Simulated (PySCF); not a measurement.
## SiGeH6O3

SiGeH6O3 is a small molecule, neutral, singlet. The structure, one conformer, was relaxed in the gas phase by PBE0-D3(BJ)/def2-SVP. No frequency run checks that it is a minimum.

SMILES: [OH][Ge]([OH])([OH])[SiH3]

```
atom   x (Å)   y (Å)   z (Å)
 Ge1  -0.476  -0.019   0.032
 Si2   1.894  -0.128  -0.029
  O3  -0.984   0.703   1.572
  O4  -1.224   0.903  -1.295
  O5  -1.219  -1.618  -0.141
  H6   2.308  -0.671  -1.356
  H7   2.456   1.242   0.152
  H8   2.375  -1.023   1.063
  H9  -1.821   0.336   1.879
 H10  -1.349   1.832  -1.070
 H11  -1.927  -1.586  -0.796
```

Shieldings: GIAO PBE0/pcSseg-2. Shifts are against computed references at the same level: H TMS (σ 31.24 ppm), Si TMS (σ 341.3 ppm). Core levels by delta-SCF with SCAN, pcX-2 on the ionised atom and pcseg-1 elsewhere, spin-free X2C (2p3/2 is the spin-free 2p value less a third of a first-order spin-orbit splitting); from the vacuum level, for chosen atoms.

Q: Give the NMR and core-level values of the distinct atoms.

A: 
```json
{"atoms": "Ge1", "bonded to": "3 O + 1 Si", "σ (ppm)": "1290.1", "δ (ppm)": "-", "core level (eV)": "-"}
{"atoms": "Si2", "bonded to": "1 Ge + 3 H", "σ (ppm)": "451.4", "δ (ppm)": "-110.1", "core level (eV)": "2p3/2 107.02"}
{"atoms": "O3", "bonded to": "1 Ge + 1 H", "σ (ppm)": "252.8", "δ (ppm)": "-", "core level (eV)": "1s 537.98"}
{"atoms": "O4", "bonded to": "1 Ge + 1 H", "σ (ppm)": "255.5", "δ (ppm)": "-", "core level (eV)": "1s 538.01"}
{"atoms": "O5", "bonded to": "1 Ge + 1 H", "σ (ppm)": "265.1", "δ (ppm)": "-", "core level (eV)": "1s 538.05"}
{"atoms": "H6 H7 H8", "bonded to": "1 Si", "σ (ppm)": "27.55", "δ (ppm)": "3.69", "core level (eV)": "-"}
{"atoms": "H9", "bonded to": "1 O", "σ (ppm)": "29.95", "δ (ppm)": "1.29", "core level (eV)": "-"}
{"atoms": "H10", "bonded to": "1 O", "σ (ppm)": "30.14", "δ (ppm)": "1.10", "core level (eV)": "-"}
{"atoms": "H11", "bonded to": "1 O", "σ (ppm)": "29.97", "δ (ppm)": "1.27", "core level (eV)": "-"}
```

Values are those of this one static structure, with the three H of a rotating XH3 group averaged; atoms that internal rotation interchanges would show their mean in an NMR spectrum.

Q: By CAM-B3LYP/def2-SVPD (TDDFT singlets, Tamm-Dancoff triplets, ionisation by delta-SCF), where does absorption start, and what does vertical ionisation take?

A: The lowest singlet lies at 7.09 eV (f 0.241), the lowest triplet at 6.40 eV; vertical ionisation takes 10.50 eV.

Shieldings and excitations lack spin-orbit coupling, which matters at and next to atoms heavier than Zn.

Timing: 3 timed runs behind this (inputs of 11 atoms) needed 15 to 86 s of wall time each, on one thread of Intel Xeon 6975P-C. Among them: PBE0/pcSseg-2 NMR shielding, 33 s; TDDFT CAM-B3LYP/def2-SVPD, 86 s. Each time covers all that its run computed. The hosts were shared with other jobs.
